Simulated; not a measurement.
Species: the rhodium ion Rh44+. Configuration: 2s1 (not the ground configuration).

All-electron calculation, Dirac Kohn-Sham, XLYP, spin-unpolarised, spherical densities, finite nucleus; Fermi nuclear charge, rms radius 4.4945 fm. Program: a radial shooting solver on a logarithmic mesh with Libxc functionals.

Energy parts (eV):
total: -7127.851
kinetic: 7652.102
electron-nucleus: -14786.078
Hartree: 96.066
exchange-correlation: -89.942

Orbitals (lengths in bohr, moments of r in powers of bohr; r(max) is where P^2 peaks):
[
 {"orbital": "1s1/2", "occ.": "0", "eigenvalue (eV)": "-28322.34", "<r^4>": "4.889e-06", "r(max)": "0.02094"},
 {"orbital": "2s1/2", "occ.": "1", "eigenvalue (eV)": "-7055.659", "<r^4>": "0.0006132", "r(max)": "0.1116"},
 {"orbital": "2p1/2", "occ.": "0", "eigenvalue (eV)": "-7046.210", "<r^4>": "0.0003525", "r(max)": "0.08421"},
 {"orbital": "2p3/2", "occ.": "0", "eigenvalue (eV)": "-6846.680", "<r^4>": "0.0003978", "r(max)": "0.08780"},
 {"orbital": "3d3/2", "occ.": "0", "eigenvalue (eV)": "-3023.431", "<r^4>": "0.006453", "r(max)": "0.1987"},
 {"orbital": "3d5/2", "occ.": "0", "eigenvalue (eV)": "-3005.412", "<r^4>": "0.006653", "r(max)": "0.2007"}
]

The highest occupied level is 2s1/2 at -7055.7 eV. The configuration is held as typed, so some empty levels lie below it. Summed over all electrons, <r^2> = 0.01922 bohr^2, which gives a Langevin (diamagnetic) susceptibility term of -0.0152 x 10^-6 cm^3/mol.

The run behind this took 0.03 s of wall time on one thread (processor not recorded).
